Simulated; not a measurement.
A set of 12 reactions (group exchange), with CCSD(T)/CBS values in kJ/mol:

| reaction | ΔE |
| --- | --- |
| `C=C=C([SiH3])Cl` + `B1O[SiH2]1` → `[SiH3][SiH]1BO1` + `C=C=CCl` | 8.6 |
| `C[Si](C)(C)[O][Cu]` + `CC(C)C` → `C[SiH](C)C` + `CC(C)(C)[O][Cu]` | 186.9 |
| `[SiH3]N[SiH2]S` + `[CH2]1[NH][GeH2]1` → `[SiH3][CH]1[NH][GeH2]1` + `N[SiH2]S` | 51.9 |
| `C#CCC(=O)O` + CH₄ → `C#CCC` + `O=CO` | 22.4 |
| `C[SiH](N)[GaH2]` + `[GeH3][GeH3]` → `C[SiH]([GaH2])[GeH2][GeH3]` + NH₃ | 4.0 |
| `COC#CN` + `CCCCl` → `CC(C)CCl` + `NC#CO` | -49.2 |
| `[AlH2][CH2][GaH2]` + `CO/C=C(\O)Cl` → `[OH][GaH][CH2][AlH2]` + `CO/C=C/Cl` | -152.1 |
| `OC(O)C[SiH3]` + `BN(C)[SiH2]C` → `BN([SiH3])[SiH2]C` + `CCC(O)O` | -83.5 |
| `C[CH2][Cd][OH]` + `CC` → `C[CH2][Cd][CH2]C` + H₂O | 55.2 |
| `[F][Zn][GaH2]` + `C[SiH2]O` → `O[SiH2][CH2][GaH2]` + `[F][ZnH]` | 25.7 |
| `[OH][Ge]([OH])([SiH3])[Cl]` + CH₄ → `[CH3][Ge]([OH])([OH])[SiH3]` + HCl | 97.6 |
| `OC[CH2][GeH3]` + `CN[SiH3]` → `[SiH3]N[CH2][GeH3]` + `CCO` | 5.2 |

Calculated with an electronic-structure code (gas phase, PBE0-D4/def2-TZVP geometries, no zero-point term in ΔE). CCSD(T)/CBS is the MP2 limit (def2-TZVPP, def2-QZVPP) plus CCSD(T) − MP2 in def2-TZVPP, frozen cores. This one scheme is used for every species. Double bonds are as drawn, so ΔE can hold a change between cis and trans. Functionals use def2-TZVPP. Elements past krypton have def2 core potentials. For Cd, Ga, Ge outer-core shells are correlated without core-valence functions, which leaves a few kJ/mol of doubt a bond. Scalar relativity is left out up to krypton. Each species was taken in one conformer, which may not be the lowest. Close contacts that the SMILES don't draw, and that count in the energies: Ga···O 2.24 Å in `O[SiH2][CH2][GaH2]`.

Q: Give the mean, mean absolute and largest difference (level minus CCSD(T)/CBS, kJ/mol) for: r2SCAN-D4, PBE0-D4, ωB97X-V, B2PLYP, PBE, PBE0, HF/def2-TZVPP, SCS-MP2/def2-TZVPP, CCSD/def2-TZVPP, CCSD(T)/def2-TZVPP, MP2/def2-QZVPP, HF/CBS(def2), MP2/CBS(def2), CCSD/CBS(def2). (Estimate.)

A: Computed: 
| level | mean | mean absolute | largest |
| --- | --- | --- | --- |
| r2SCAN-D4 | 1.9 | 5.6 | -12.9 |
| PBE0-D4 | 0.4 | 5.9 | 17.1 |
| ωB97X-V | 3.0 | 4.8 | 11.5 |
| B2PLYP | 3.8 | 4.3 | 9.5 |
| PBE | 1.0 | 9.7 | -23.1 |
| PBE0 | 1.7 | 6.0 | 15.2 |
| HF/def2-TZVPP | 10.1 | 12.8 | 28.9 |
| SCS-MP2/def2-TZVPP | 1.4 | 4.3 | -8.5 |
| CCSD/def2-TZVPP | 0.4 | 2.3 | 5.4 |
| CCSD(T)/def2-TZVPP | -0.9 | 2.2 | -9.8 |
| MP2/def2-QZVPP | -0.1 | 4.1 | 9.7 |
| HF/CBS(def2) | 11.0 | 14.0 | 31.7 |
| MP2/CBS(def2) | 0.0 | 4.0 | 9.8 |
| CCSD/CBS(def2) | 1.3 | 2.0 | 4.7 |

The largest T1 diagnostic in the set is 0.029, for `CC(C)(C)[O][Cu]` (customary mark 0.02).

CCSD(T)/CBS is a level of theory with its own doubt, and the functionals carry their triple-zeta basis error, so these figures describe this set and don't rank the functionals.

Wall times of runs on species here (2 to 16 atoms): PBE0-D4/def2-TZVPP single point (47 runs), 0.2 to 22 s each on 2 to 4 threads, plus one NVIDIA H100 GPU for 6 of the runs; wB97X-V/def2-TZVPP single point (47 runs), 0.5 to 17 s each on 2 to 4 threads, plus one NVIDIA H100 GPU for 6 of the runs; PBE0-D4/def2-TZVP relaxation (47 runs), 0.65 s to 1.8 min each on 2 to 4 threads, plus one NVIDIA H100 GPU for 7 of the runs; PBE0-D4/def2-TZVP vibrational analysis (39 runs), 0.8 s to 5 min each on 2 to 4 threads, plus one NVIDIA H100 GPU for 6 of the runs. They ran on various AMD EPYC, Arm Neoverse and Intel Xeon processors (where recorded). Some hosts and some GPUs were shared with other jobs. The program was a development build.
